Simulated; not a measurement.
Species: No72+. Configuration: [Ar] 3d10 4s2.

All-electron calculation, scalar-relativistic Kohn-Sham, exchange-only LDA, spin-polarised, spherical densities, point nucleus. Program: a radial shooting solver on a logarithmic mesh with Libxc functionals.

Energy parts (eV):
part                   energy
total              -860683.13
kinetic            1100671.41
electron-nucleus  -2072394.46
Hartree             120620.32
exchange             -9580.40

Orbitals (lengths in bohr, moments of r in powers of bohr; r(max) is where P^2 peaks):
| orbital | occ. | eigenvalue (eV) | r(max) | <r^4> |
|---|---|---|---|---|
| 1s | 2 | -155361.5 | 0.006601 | 1.095e-07 |
| 2s | 2 | -34199.67 | 0.04070 | 0.00001406 |
| 2p | 6 | -28156.95 | 0.03607 | 0.00001451 |
| 3s | 2 | -12277.59 | 0.1153 | 0.0004612 |
| 3p | 6 | -10613.59 | 0.1205 | 0.0005850 |
| 3d | 10 | -9473.985 | 0.09843 | 0.0004389 |
| 4s | 2 | -6107.857 | 0.2420 | 0.006181 |

The highest occupied level is 4s at -6107.9 eV. For comparison, the ionisation energy in NIST's Atomic Spectra Database is 6110 eV (theoretical). In exact Kohn-Sham theory the highest level is minus the ionisation energy, but local and semilocal functionals leave it too shallow, through self-interaction and a potential that decays too fast; potentials with the right tail come closer. Summed over all electrons, <r^2> = 0.4688 bohr^2, which gives a Langevin (diamagnetic) susceptibility term of -0.371 x 10^-6 cm^3/mol. The density falls to 0.001 e/bohr^3 at r = 0.61 bohr.

Beside tabulated values, note that scalar-relativistic runs lack spin-orbit coupling.

Run time: the calculation behind this took 0.18 s on one thread (processor not recorded).
